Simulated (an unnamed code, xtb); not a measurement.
## Relative energy of two structures of BClFH2InN

Structure I: `N[B](F)[In][Cl]`, a doublet. Structure II: a doublet given by its coordinates. Both are isolated molecules in the gas phase, relaxed with PBE0-D3(BJ)/def2-SVP; the shapes shown needn't be the lowest conformers.

I (Å):

```xyz
7

B    -1.9028    0.8011   -2.4981
Cl   -1.4206    1.8585    0.9044
F    -2.3563    0.4429   -3.6933
In   -3.2721    1.4559   -0.6504
N    -0.5630    0.8416   -2.1666
H     0.1831    0.6002   -2.8117
H    -0.2739    1.1245   -1.2322
```

II (Å):

```xyz
7

B    -1.6055    1.8509   -2.1701
Cl   -2.9939    0.7369   -2.9580
F    -2.1481    2.3884   -0.9998
In   -2.3107   -0.2488   -0.4079
N    -0.5489    0.8462   -1.7372
H    -0.1521    0.3242   -2.5169
H     0.2204    1.2955   -1.2396
```

Close contacts (Å): B1–Cl2 1.95, B1–F3 1.40, B1–In4 2.83, B1–N5 1.52, Cl2–In4 2.82, In4–N5 2.46, N5–H6 1.02, N5–H7 1.02.

Energies in hartree; the thermal terms are from PBE0-D3(BJ)/def2-SVP harmonic frequencies (ideal gas, rigid rotor, one conformer each, 298.15 K, 1 atm) and include the zero-point energy:

```
                              I           II
E, CCSD(T)/def2-SVP  −828.986913  −828.964076
    E, MP2/def2-SVP  −828.931935  −828.909022
  E, MP2/def2-TZVPP  −829.692116  −829.669207
  zero-point energy     0.034691     0.034849
       H(298 K) − E     0.042596     0.042171
       G(298 K) − E     0.000400     0.001832
```

Task: Correct the CCSD(T) difference for the basis set by the MP2 change, then work out ΔE, ΔE₀, ΔH and ΔG for I → II in kJ/mol (1 Eh = 2625.50 kJ/mol) and the equilibrium ratio [II]/[I].

Result: 1. Differences II − I: CCSD(T) +0.022837, MP2 in the small set +0.022913, MP2 in the large set +0.022909 Eh.
2. ΔE = +0.022837 + (+0.022909 − (+0.022913)) = +0.022833 Eh = +59.95 kJ/mol.
3. ΔE₀ = ΔE + ΔZPE = +0.022833 + (+0.000158) Eh = +60.36 kJ/mol.
4. ΔH = ΔE + (−0.000425) Eh = +58.83 kJ/mol.
5. ΔG = ΔE + (+0.001432) Eh = +63.71 kJ/mol, so ΔS = (ΔH − ΔG)/T = −16.4 J/(mol K).
6. kT = 0.9442 mEh, so K = [II]/[I] = exp(−ΔG/kT) = exp(−25.70) ≈ 6.9 × 10^−12.

Structure I is favoured at this temperature. An error of 4 kJ/mol in ΔG would change K by a factor of 5. GFN2-xTB gave ΔE the other sign. Mirror images and further conformers aren't counted.

Other levels gave ΔE = −21.5 (GFN2-xTB); +93.9 (HF/STO-3G, GFN2-xTB geometries); +54.0 (r2SCAN-D4/def2-SVP, GFN2-xTB geometries); +60.7 (PBE0-D3(BJ)/def2-SVP); +78.4 (HF/def2-SVP); +60.2 (MP2/def2-SVP); +60.0 (CCSD(T)/def2-SVP) kJ/mol. Open shells are spin-unrestricted. The correlated steps freeze 12 core orbitals; the filled d shell of In is correlated, in a basis made for valence electrons. Atoms past krypton carry core potentials in the def2 sets, without spin–orbit terms. Programs: unnamed code, xtb 6.7.1.

Wall time of the runs with 7 atoms in the input: unnamed code (12 runs), 0.62 to 68 s each. They ran on 2 threads of Intel Xeon 6975P-C (Granite Rapids). Each time covers all that its run computed. The hosts were shared, so the times are rough. The unnamed code was a development build.
